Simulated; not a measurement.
Species: Am III. Configuration: [Rn] 5f6 6f1 (not the ground configuration).

All-electron calculation, scalar-relativistic Kohn-Sham, B86b exchange with PBE correlation, spin-unpolarised, spherical densities, point nucleus. Program: a radial shooting solver on a logarithmic mesh with Libxc functionals.

Energy parts (hartree):
| part | energy |
|---|---|
| total | -30391.0497 |
| kinetic | 36323.6787 |
| electron-nucleus | -77392.7813 |
| Hartree | 11179.5950 |
| exchange-correlation | -501.5421 |

Orbitals (lengths in bohr, moments of r in powers of bohr; <r^-3> diverges for s and p1/2):
orbital	occ.	eigenvalue (hartree)	<r^-3>	<r^2>
1s	2	-4619.159	-	0.0002380
2s	2	-875.0361	-	0.003543
2p	6	-717.7960	54580	0.003231
3s	2	-223.8195	-	0.02271
3p	6	-180.5458	13410	0.02471
3d	10	-145.0598	1444	0.02063
4s	2	-58.70864	-	0.1041
4p	6	-44.60428	3586	0.1227
4d	10	-31.11655	354.3	0.1333
4f	14	-17.05526	80.31	0.1300
5s	2	-13.83653	-	0.4372
5p	6	-9.40871	880.6	0.5593
5d	10	-4.93299	71.96	0.7677
6s	2	-2.66965	-	2.089
6p	6	-1.60351	143.9	3.172
5f	6	-0.89858	7.903	1.880
7s	0	-0.67416	-	11.71
6d	0	-0.66363	6.528	7.056
6f	1	-0.22779	0.2051	38.92

The highest occupied level is 6f at -6.198 eV. The configuration is held as typed, so some empty levels lie below it. The density falls to 0.001 e/bohr^3 at r = 3.94 bohr. Summed over all electrons, <r^2> = 89.84 bohr^2, which gives a Langevin (diamagnetic) susceptibility term of -71.2 x 10^-6 cm^3/mol.

Timing: the run behind this took 0.23 s of wall time on one thread (processor not recorded).
